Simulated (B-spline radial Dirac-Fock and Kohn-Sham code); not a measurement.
# Electron momentum distribution of Md⁸⁰⁺: Compton profiles

System: mendelevium as Md⁸⁰⁺, [Ar] 3d3.

The computed values come from a radial B-spline solver: the impulse approximation on configuration-average Dirac-Fock orbitals. pz is in atomic units of momentum; subshell profiles are per electron, for a selection of subshells; open shells are spread over both j values by their weights.

```
 pz   J total   J 2s1/2   J 2p1/2   J 3p1/2   J 3d5/2
  0    0.4697    0.0228    0.0108    0.0276    0.0207
  1    0.4686    0.0228    0.0108    0.0276    0.0207
1.2    0.4681    0.0228    0.0108    0.0276    0.0207
1.4    0.4675    0.0227    0.0108    0.0276    0.0207
1.6    0.4668    0.0227    0.0108    0.0276    0.0207
1.8    0.4660    0.0227    0.0108    0.0276    0.0207
  2    0.4651    0.0226    0.0108    0.0276    0.0207
2.5    0.4624    0.0225    0.0108    0.0276    0.0207
  3    0.4592    0.0224    0.0108    0.0276    0.0207
  4    0.4510    0.0220    0.0108    0.0275    0.0207
  5    0.4403    0.0216    0.0108    0.0272    0.0207
  7    0.4124    0.0205    0.0108    0.0262    0.0206
 10    0.3574    0.0184    0.0107    0.0231    0.0201
 15    0.2569    0.0141    0.0105    0.0148    0.0175
 20    0.1784   0.00982   0.00986   0.00722    0.0128
 30   0.09660   0.00382   0.00787   0.00146   0.00472
 40   0.05743   0.00131   0.00556   0.00111   0.00140
 60   0.02254  0.000540   0.00232  0.000730  0.000128
100  0.005974  0.000395  0.000412  0.000140  2.89e-06
```

J(0) = 0.4697. The 3p3/2 subshell gives the largest part, 27 %.

Mean momentum ⟨p⟩ by subshell (a.u.): 1s1/2 135, 2s1/2 48.2, 2p1/2 61.9, 2p3/2 46.6, 3s1/2 24.8, 3p1/2 29.2, 3p3/2 24.8, 3d3/2 29.5, 3d5/2 28.2.
